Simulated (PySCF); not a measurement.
Order these species by their calculated properties.

Species are written as SMILES; each is one conformer at its optimised geometry, gas phase, non-relativistic unless stated. Electronic properties by PySCF.

The conformers computed, where there is a choice (atom-mapped SMILES and torsion angles):
- `[CH3:1][SiH2:2][CH2:3][C:4]([F:5])([CH:6]=[O:7])[CH:8]=[O:9]`: C1–Si2–C3–C4 57°, Si2–C3–C4–F5 -65°, C3–C4–C6–O7 -121°, C3–C4–C8–O9 -62°
- `[CH:1]#[C:2][SiH2:3][N:4]([SiH3:5])[SiH2:6][N:7]=[CH2:8]`: C2–Si3–N4–Si5 133°, Si3–N4–Si6–N7 -8°, N4–Si6–N7–C8 124°
- `[CH:1]#[C:2][C:3](=[C:4]=[S:5])[SiH2:6][CH2:7][O:8][CH3:9]`: C2–C3–Si6–C7 178°, C3–Si6–C7–O8 63°, Si6–C7–O8–C9 -175°
- `[O:1]=[CH:2][SiH2:3][CH2:4][c:5]1[cH:6][cH:7][cH:8][s:9]1`: O1–C2–Si3–C4 119°, C2–Si3–C4–C5 54°, Si3–C4–C5–C6 -97°
- `[CH3:1][C:2](=[O:3])[Si@@H:4]([CH:5]=[O:6])[C@@H:7]([CH3:8])[F:9]`: C1–C2–Si4–C5 -172°, C2–Si4–C5–O6 125°, C2–Si4–C7–C8 -62°
- `[CH2:1]=[C:2]([CH3:3])[C@@:4]([CH3:5])([NH:6][CH3:7])[SiH2:8][CH3:9]`: C1–C2–C4–C5 -145°, C2–C4–N6–C7 -69°, C2–C4–Si8–C9 180°
- `[CH3:1][NH:2][C@@:3]([CH3:4])([SiH2:5][CH3:6])[CH:7]1[CH2:8][CH2:9]1`: C1–N2–C3–C4 60°, N2–C3–Si5–C6 179°, N2–C3–C7–C8 166°
- `[CH3:1][CH2:2][C@H:3]1[CH2:4][Si@@H:5]([N:6]([CH3:7])[CH3:8])[CH2:9]1`: C1–C2–C3–C4 177°, C4–Si5–N6–C7 150°

The conformers of `CN[SiH2][C@@H]1CCC[C@H]1C`, `CCC[SiH2]N1CCCC1` and `CN[Si@H]1N=CCN1C` aren't listed.

Question: Rank by smallest rotational constant, lowest first (GFN2-xTB).
A. `FC(C=O)(C=O)C[SiH2]C`
B. `O=C[SiH2]CC1=CC=CS1`
C. `[SiH3]N([SiH2]N=C)[SiH2]C#C`
D. `C#CC(=C=S)[SiH2]COC`

Answer: D (0.571 GHz), B (0.623 GHz), C (0.674 GHz), A (0.837 GHz).

Question: Rank by HOMO–LUMO gap, lowest first (PBE0/pcSseg-1 at GFN2-xTB geometries).
A. `C=C(C)[C@@](C)(NC)[SiH2]C`
B. `CN[SiH2][C@@H]1CCC[C@H]1C`
C. `CN[Si@H]1N=CCN1C`
D. `CC(=O)[Si@@H](C=O)[C@@H](C)F`
E. `CCC[SiH2]N1CCCC1`
F. `C[SiH2]CC(F)(C=O)C=O`
G. `C#CC(=C=S)[SiH2]COC`

Answer: G (4.09 eV), D (5.20 eV), F (5.78 eV), C (6.18 eV), A (6.60 eV), E (7.29 eV), B (7.43 eV).

By how much do the two ends of that ranking differ?

By 3.34 eV, between `CN[SiH2][C@@H]1CCC[C@H]1C` and `C#CC(=C=S)[SiH2]COC`.

Question: Rank by dipole moment, lowest first (PBE0/pcSseg-1 at GFN2-xTB geometries).
A. `C[SiH2][C@](C1CC1)(C)NC`
B. `C#CC(=C=S)[SiH2]COC`
C. `[SiH2]([C@@](NC)(C)C(C)=C)C`
D. `C(#C)[SiH2]N([SiH2]N=C)[SiH3]`
E. `CC[C@H]1C[Si@@H](N(C)C)C1`

Answer: C (0.67 D), E (0.92 D), A (1.26 D), D (1.89 D), B (2.17 D).

By how much do the two ends of that ranking differ?

By 1.50 D, between `C#CC(=C=S)[SiH2]COC` and `C=C(C)[C@@](C)(NC)[SiH2]C`.

Question: Rank by HOMO energy, highest first (PBE0/pcSseg-1 at GFN2-xTB geometries).
A. `CN[SiH2][C@@H]1CCC[C@H]1C`
B. `CN[C@@](C)([SiH2]C)C1CC1`
C. `C([Si@H](C(=O)C)[C@H](F)C)=O`
D. `C(C(F)(C[SiH2]C)C=O)=O`
E. `CCC[SiH2]N1CCCC1`
F. `N([SiH2]N([SiH3])[SiH2]C#C)=C`

Answer: B (-6.15 eV), E (-6.31 eV), A (-6.54 eV), C (-7.00 eV), F (-7.12 eV), D (-7.71 eV).

Give the two extremes of that set in hartree.

`C[SiH2]CC(F)(C=O)C=O`: -0.283 Eh; `CN[C@@](C)([SiH2]C)C1CC1`: -0.226 Eh.

Time and hardware: 11 timed runs behind this (PBE0/pcSseg-1 NMR shielding; inputs of 17 to 26 atoms) took 49 s to 2.3 min of wall time each (median 71 s), on one thread of various Arm Neoverse processors. The hosts were shared with other jobs.
